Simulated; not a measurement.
Reactions of FGaH₄O₂Si, SMILES `[OH][Ga]([F])[O][SiH3]`.

Calculated with an electronic-structure code (gas phase, PBE0-D4/def2-TZVP geometries, no zero-point term in ΔE). CCSD(T)/CBS is the MP2 limit (def2-TZVPP, def2-QZVPP) plus CCSD(T) − MP2 in def2-TZVPP, frozen cores. This one scheme is used for every species. No spin–orbit coupling; open shells (•) take unrestricted orbitals. For Ga, Mg outer-core shells are correlated without core-valence functions, which leaves a few kJ/mol of doubt a bond. Scalar relativity is left out up to krypton. One conformer a species, not always the lowest. Close contacts that the SMILES don't draw, and that count in the energies: O···B 1.68 Å in `BCO`.

(1) Order these by ΔE at CCSD(T)/CBS, lowest first. (Estimate.)
A. `[OH][Ga]([F])[O][SiH3]` + H₂ → `[OH][GaH][F]` + `O[SiH3]`
B. `[OH][Ga]([F])[O][SiH3]` + `O[SiH2][AlH2]` → `[AlH2][SiH2]O[SiH3]` + `[OH][Ga]([OH])[F]`
C. `[OH][Ga]([F])[O][SiH3]` → `[F][Ga][O][SiH3]`• + `[OH]`•
D. `[OH][Ga]([F])[O][SiH3]` + `BCO` → `BCO[SiH3]` + `[OH][Ga]([OH])[F]`
E. `[OH][Ga]([F])[O][SiH3]` + `[OH][Mg][Cl]` → `[SiH3][O][Mg][Cl]` + `[OH][Ga]([OH])[F]`

Largest T1 diagnostic: 0.016, for `[F][Ga][O][SiH3]`•.

Results:

(1) E (-23.2 kJ/mol), B (-4.9 kJ/mol), D (+13.4 kJ/mol), A (+44.6 kJ/mol), C (+457.9 kJ/mol).

Wall times of runs on species here (2 to 11 atoms): CCSD(T)/def2-QZVPP single point (3 runs), 0.15 to 20 s each; PBE0-D4/def2-TZVP vibrational analysis (12 runs), 0.15 s to 2.6 min each. They ran on 2 to 4 threads of various AMD EPYC, Arm Neoverse and Intel Xeon processors (where recorded). Some hosts were shared, so the times are rough. The program was a development build.
